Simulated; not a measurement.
Input file for the program: R-PBE0/def2-TZVPP on square-planar CH4 (SMILES C), a stationary point of B3LYP-D3(BJ)/def2-TZVP that lies well above the tetrahedral ground-state structure.

Input:
```yaml
crystal:
  periodic: [false, false, false]
  atoms:
    - {symbol: C, position_ang: [0.00000000, 0.00000000, -0.00000000]}
    - {symbol: H, position_ang: [1.08818013, -0.00000000, 0.00000000]}
    - {symbol: H, position_ang: [-1.08818013, 0.00000000, 0.00000000]}
    - {symbol: H, position_ang: [-0.00000000, 1.08818013, -0.00000000]}
    - {symbol: H, position_ang: [0.00000000, -1.08818013, -0.00000000]}
basis:
  gaussian:
    orbitals: def2-TZVPP
hamiltonian:
  xc: {name: PBE0}
scf: {lower_state_search: off}
```

The log:

```
WARN dft: RAYON_NUM_THREADS=1 ignored (pool sized by the plan → 1); use --threads N
Functional definition: PBE0
these checks for a lower state are left out or cut short: stability, starts, cluster_reference, orbital_swaps, neighbouring_geometries, increment
integrals: 0.01 GiB planned
416 factors; their error is unknown
mean field: 0.16 GiB planned
mean field evaluation 1: about -1089.1453 eV, gradient 5.4e1 eV
mean field evaluation 2: about -1086.6823 eV, gradient 5.7e1 eV
mean field evaluation 4: about -1095.6773 eV, gradient 6.6e-2 eV
mean field evaluation 8: about -1095.6705 eV, gradient 1.6e-3 eV
mean field -1095.67051696 eV, -40.2651488262 hartree, gradient 6.8e-6 eV, S^2 0.000000; 0 other end points of the search recorded, 0 dependent functions left out
reference -1095.67053769 eV, -40.2651495878 hartree; 5, 5 occupied and 82, 82 virtual orbitals, 416 factors
Total energy: -1095.67053769 eV, -40.2651495878 hartree
Checks for a lower state left out: stability, starts, cluster_reference, orbital_swaps, neighbouring_geometries, increment
```

Self-consistency was reached.

Cost: roughly 0.16 core-seconds.
